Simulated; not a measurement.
Results of a calculation; reference values are marked as such.
Ce21+, 37 electrons, occupied as [Kr] 4d1.

Code: a radial shooting solver on a logarithmic mesh with Libxc functionals. Model: scalar-relativistic Kohn-Sham, PBEsol, spin-polarised, spherical densities, point nucleus; open shells are filled with parallel spins first (spin-orbit coupling, left out, can overturn this in heavy ions).

Energy parts (eV):
| part | energy |
|---|---|
| total | -235981.13 |
| kinetic | 250434.87 |
| electron-nucleus | -550119.42 |
| Hartree | 68737.27 |
| exchange-correlation | -5033.85 |

Orbitals (lengths in bohr, moments of r in powers of bohr):
orbital,occ.,eigenvalue (eV),<r^2>,<r^4>,<1/r>
1s up,1,-40837.08,0.0008213,1.777e-06,63.33
1s down,1,-40837.06,0.0008213,1.777e-06,63.33
2s up,1,-7028.279,0.01305,0.0002922,14.61
2s down,1,-7027.607,0.01305,0.0002921,14.61
2p up,3,-6357.156,0.01040,0.0002136,13.83
2p down,3,-6356.625,0.01040,0.0002136,13.83
3s up,1,-1944.558,0.08749,0.01153,5.340
3s down,1,-1944.174,0.08745,0.01151,5.341
3p up,3,-1731.068,0.08713,0.01192,5.063
3p down,3,-1730.643,0.08708,0.01190,5.063
3d up,5,-1431.358,0.07360,0.009621,4.812
3d down,5,-1430.757,0.07357,0.009606,4.812
4s up,1,-779.9772,0.3947,0.2181,2.405
4s down,1,-777.8170,0.3948,0.2182,2.405
4p up,3,-704.2353,0.4240,0.2553,2.269
4p down,3,-702.0859,0.4242,0.2556,2.269
4d up,1,-595.8360,0.4542,0.3041,2.096
4d down,0,-593.7167,0.4546,0.3050,2.095
5s up,0,-413.4659,1.271,2.166,1.324
5s down,0,-412.4105,1.273,2.175,1.322
5p up,0,-381.2659,1.386,2.592,1.258
5p down,0,-380.2757,1.389,2.604,1.256

The highest occupied level is 4d up at -595.84 eV. Summed over all electrons, <r^2> = 5.312 bohr^2, which gives a Langevin (diamagnetic) susceptibility term of -4.21 x 10^-6 cm^3/mol. Spin moment in Bohr magnetons: 1. For comparison, the ionisation energy in NIST's Atomic Spectra Database is 613 eV (theoretical). In exact Kohn-Sham theory the highest level is minus the ionisation energy, but local and semilocal functionals leave it too shallow, through self-interaction and a potential that decays too fast; potentials with the right tail come closer. The density falls to 0.001 e/bohr^3 at r = 1.51 bohr.

Timing: the run behind this took 0.19 s of wall time on one thread (processor not recorded).
